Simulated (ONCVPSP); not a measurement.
## Pseudopotentials across the periodic table

Generated with ld1.x 7.5 (TM, RRKJ, ultrasoft, PAW), atompaw 4.2 or ONCVPSP 4.0.1. The cutoff is in Ry: for ld1.x and atompaw files where the sum of valence levels is converged to 10 mRy in a Bessel basis, for ONCV files where the hardest occupied wave has 1 mHa per electron of residual kinetic energy. The error is the largest all-electron minus pseudo excitation energy over each file’s own four to seven test configurations (ionisations up to +4, promotions, holes and added fractions of an electron), all of which were solved. The labels leave out finer settings (local radius, basis sizes, second energies), which also bear on the numbers. Spin-polarised tests are not counted. The rows are a selection from randomly drawn settings: files with unsolved tests, undetermined cutoffs or missed reference levels are left out.

A true bound ghost makes a file unfit for plane-wave use even where its test errors are small: the radial tests pick states by their node count and pass the ghost by.

| element | potential | cutoff (Ry) | largest error (meV) | bound ghosts |
| --- | --- | --- | --- | --- |
| Si | ONCV, PBE, non-relativistic, rc 0.40/0.85 (sp), local smoothed, core correction yes, reference 2s2 2p6 3s2 3p1, qcut 29.5/20.2, projectors 2/3 | 508 | +168 | s |
| Xe | ONCV, PBE, scalar-relativistic, rc 0.95/1.30/0.90 (spd), local smoothed, core correction no, reference 4s2 4p6 4d10 5s2 5p3, qcut 10.9/11.7/9.1, projectors 2/2/1 | 459 | +16 | none |
| Ce | ONCV, PBEsol, scalar-relativistic, rc 2.45/2.45/2.30/1.65 (spdf), local smoothed, core correction yes, reference 4f1 5s2 5p6, qcut 5/7.2/3.5/11.1, projectors 2/1/2/2 | 103 | +70 | s, p |
| Hg | ONCV, LDA (Perdew-Zunger), non-relativistic, rc 2.35/2.15/1.90/1.85 (spdf), local smoothed, core correction yes, reference 5d10 6s2, qcut 2.6/4.5/8.1/5.2, projectors 2/2/2/3 | 44 | -154 | p, f |
| Fr | ONCV, PBE, scalar-relativistic, rc 3.00/2.70/3.10 (spd), local smoothed, core correction yes, reference 6s2 6p6 7s0.75, qcut 4.1/5.8/3.1, projectors 2/3/3 | 21 | -13 | none |
| Es | ONCV, PBE, scalar-relativistic, rc 2.40/2.35/1.90/1.10 (spdf), local smoothed, core correction no, reference 5f11 6s2 6p6 7s2, qcut 3.9/5.9/4.2/11.7, projectors 2/2/2/2 | 130 | +29 | s |

Q: Fill in the row for Si: ONCV, PBE, scalar-relativistic, rc 0.85/1.05 (sp), local smoothed, core correction yes, reference 2s2 2p6 3s2, qcut 15.2/12.8, projectors 2/2.

A: cutoff 138 Ry, largest error +5.0 meV, bound ghosts: none.

Run times: 7 timed runs behind this took 3 to 6.3 s of wall time each (median 5.6 s), on one thread (processor not recorded).
